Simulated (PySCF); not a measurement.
Run record: excited-state job, `Clc1coc2c(Br)coc12`.

Computed with TDDFT CAM-B3LYP/def2-SVPD, vertical, gas phase, core orbitals frozen in the response (PySCF 2.14.0, density-fitted response routines). Geometry: GFN2-xTB. A driver script takes a list of jobs; this job's settings line and coordinates (Å) are shown.

Command:
```bash
OMP_NUM_THREADS=1 python probes_run.py task.json out
```

Input:
```
{"job": {"kind": "uv", "xc": "CAM-B3LYP", "basis": "def2-SVPD", "nstates": 8, "ntriplets": 3}, "charge": 0, "multiplicity": 1}
Cl     2.562639    -1.063135     1.873810
C      1.579068    -0.392758     0.654361
C      1.998111     0.203837    -0.507601
O      0.965102     0.635558    -1.269870
C     -0.144924     0.314232    -0.592053
C     -1.557553     0.381463    -0.638233
Br    -2.653528     1.111732    -1.967425
C     -1.979257    -0.214380     0.522228
O     -0.947982    -0.645502     1.284194
C      0.164325    -0.323638     0.605827
H      2.987219     0.369773    -0.882479
H     -2.972023    -0.377868     0.891216
```

Output:
```
coarse grid: 60032 points
cycle   1  E = -3413.7450190152  dE =  1.589e+00  |g| = 6.082e-01  |ddm| = 9.661e+00
cycle   2  E = -3413.7154337787  dE =  2.959e-02  |g| = 7.645e-01  |ddm| = 3.134e+00
cycle   3  E = -3413.8247303339  dE = -1.093e-01  |g| = 9.656e-02  |ddm| = 1.813e+00
cycle   4  E = -3413.8264376300  dE = -1.707e-03  |g| = 3.118e-02  |ddm| = 1.663e-01
cycle   5  E = -3413.8266427838  dE = -2.052e-04  |g| = 1.006e-02  |ddm| = 9.989e-02
cycle   6  E = -3413.8266665073  dE = -2.372e-05  |g| = 3.532e-03  |ddm| = 2.817e-02
cycle   7  E = -3413.8266693262  dE = -2.819e-06  |g| = 8.715e-04  |ddm| = 9.157e-03
final grid: 125232 points
cycle   8  E = -3413.8266740828  dE =  6.139e-08  |g| = 1.161e-03  |ddm| = 5.597e-03
cycle   9  E = -3413.8266737207  dE =  3.621e-07  |g| = 1.740e-03  |ddm| = 5.353e-03
cycle  10  E = -3413.8266743842  dE = -6.635e-07  |g| = 1.405e-04  |ddm| = 3.235e-03
cycle  11  E = -3413.8266743887  dE = -4.479e-09  |g| = 2.063e-05  |ddm| = 2.837e-04
cycle  12  E = -3413.8266743889  dE = -1.601e-10  |g| = 1.466e-05  |ddm| = 7.850e-05
converged SCF energy = -3413.8266743889

Static polarisability (au): isotropic 107.468, principal 65.201 106.747 150.456

Singlet excitations
state   eV       nm        f      main configurations
  1   5.2528    236.0   0.00032   H->L+1 0.79
  2   5.2674    235.4   0.31882   H->L 0.95
  3   6.0190    206.0   0.00082   H->L+3 0.42, H-1->L+1 0.25, H-2->L+1 0.08
  4   6.1507    201.6   0.00033   H->L+2 0.75, H->L+3 0.12
  5   6.1929    200.2   0.10884   H-1->L 0.80, H-2->L 0.08
  6   6.4691    191.7   0.00014   H-1->L+1 0.51, H->L+3 0.20
  7   6.5498    189.3   0.00171   H->L+5 0.89
  8   6.6304    187.0   0.00213   H-2->L 0.79, H-1->L 0.09

Triplet excitations (Tamm-Dancoff, eV): 3.2796 4.5674 4.9148
```

The SCF starts on a coarse grid where the log names one; the energy can jump when the final grid takes over, and dE then counts from the start density on the new grid. H and L stand for HOMO and LUMO; the number after each pair is its weight.

Question: How does the lowest singlet excitation compare with the HOMO–LUMO gap?

Answer: HOMO -7.78 eV and LUMO 0.04 eV give a gap of 7.82 eV; S1 at 5.25 eV lies 2.57 eV below it.

Question: Which computed singlet has the largest oscillator strength, and what do all of them sum to?

Answer: State 2 at 5.27 eV (235 nm), f = 0.319; the 8 states sum to 0.433.

Summary of the converged run: HOMO -7.78 eV, LUMO 0.04 eV; lowest singlet 5.25 eV; lowest triplet 3.28 eV (Tamm–Dancoff); mean polarisability 107.5 au.

 Relativistic effects, spin–orbit coupling among them, are left out although an element past zinc is present.

Hardware: Arm Neoverse N1, one thread, shared host. Cost: 2.5 min wall (with the writing of density and orbital grids).
Labels such as C1 count atoms from 1, the log's own numbers from 0.
